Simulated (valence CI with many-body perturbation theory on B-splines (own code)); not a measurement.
Pa XVIII: calculated level list

Method: configuration interaction combined with many-body perturbation theory (CI+MBPT): six valence electrons over a frozen Dirac-Fock core [Xe] 4f14, a basis of 7 s, 7 p, 8 d, 6 f, 4 g, 1 h functions for each j, with the one-electron correlation potential Σ1, the two-electron term Σ2, the three-electron term Σ3, Breit, model QED; selected CI, second order for the rest, scaled by the run's own slope (own B-spline code, finite nucleus).

No measured levels were compared; by estimate terms of the open shell hold to 2 to 4 % of their energy, and close levels can change places. Not all symmetries were solved, so the list stops early. Among the levels kept, up to 660 cm⁻¹ of a level comes from second order outside the variational space, and about a tenth of that is noise between levels of different J, which matters for small intervals. Only levels of the ground parity were solved; by the run's estimate the other parity begins above the list, which can be wrong where configurations are misplaced.

Levels 1 to 5 of 5, with energies above the lowest level, (5d3/2^4 5d5/2^2) J=4. "Leading %" is the weight of the configuration and term that name the level; weights of strongly mixed levels are sums over their largest components and can fall short. In the jj column 3d3/2^4 stands for four electrons in 3d with j = 3/2. Lifetimes count E1, E2, E3, M1 and M2 decay at the calculated energies, and are blank where another channel may lead or the interval is too uncertain; long ones can be off by a factor of two.

| No. | Configuration | Term | J | E (cm⁻¹) | Leading % | Leading jj | g | Lifetime |
| --- | --- | --- | --- | --- | --- | --- | --- | --- |
| 1 | 5d⁶ | ⁵D | 4 | 0.0 | 39 | 5d3/2^4 5d5/2^2 (93 %) | 1.288 |  |
| 2 | 5d⁶ | ³P | 2 | 11527 | 40 | 5d3/2^4 5d5/2^2 (94 %) | 1.304 | 589 s |
| 3 | 5d⁶ | ³P | 0 | 36604 | 47 | 5d3/2^4 5d5/2^2 (82 %) |  | 3.54 s |
| 4 | 5d⁶ | ⁵D | 3 | 56888 | 70 | 5d3/2^3 5d5/2^3 (93 %) | 1.389 | 197 μs |
| 5 | 5d⁶ | ⁵D | 4 | 62367 | 40 | 5d3/2^3 5d5/2^3 (92 %) | 1.164 | 190 μs |

The ionisation energy to 5d⁵ ⁴P5/2 of the next ion comes out as 396.98 eV (NIST: 395 ± 3 eV (theoretical)). All 5 levels together are meant to be complete up to 64420 cm⁻¹.

Time and hardware: the run behind this needed 38 min of wall time on one thread of Intel Xeon at 2.3 GHz. The host was shared with other jobs, which can slow a run.
